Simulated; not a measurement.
Values are calculated unless marked as measured or tabulated.
Q: The mean radii <r> (bohr) of the occupied orbitals of an atom or ion are listed with their occupations. Level of theory: scalar-relativistic Kohn-Sham, r2SCAN, spin-polarised, spherical densities, finite nucleus; meta-GGA in the generalised Kohn-Sham scheme; Fermi nuclear charge, rms radius of each element as measured or else 0.836 A^(1/3) + 0.57 fm (a radial shooting solver on a logarithmic mesh with Libxc functionals).

| orbital | occ. | <r> |
|---|---|---|
| 1s up | 1 | 0.01554 |
| 1s down | 1 | 0.01554 |
| 2s up | 1 | 0.06523 |
| 2s down | 1 | 0.06523 |
| 2p up | 3 | 0.05950 |
| 2p down | 3 | 0.05950 |
| 3s up | 1 | 0.1654 |
| 3s down | 1 | 0.1654 |
| 3p up | 3 | 0.1666 |
| 3p down | 3 | 0.1666 |
| 3d up | 5 | 0.1502 |
| 3d down | 5 | 0.1502 |
| 4s up | 1 | 0.3254 |

Name the element and its charge. Open shells, if any, are filled with parallel spins first.

A: Z = 84, polonium, charge +55: Po55+ in [Ar] 3d10 4s1. The 1s radius gives Z: for a bare nucleus <r> = (2 gamma + 1)/(2Z) with gamma = sqrt(1 - (Z/c)^2), 0.01536 bohr for Z = 84, and screening makes it slightly larger (0.01554 here). The occupations add up to 29, and the charge is Z minus that.

Timing: the run behind this took 0.13 s of wall time on one thread (processor not recorded).
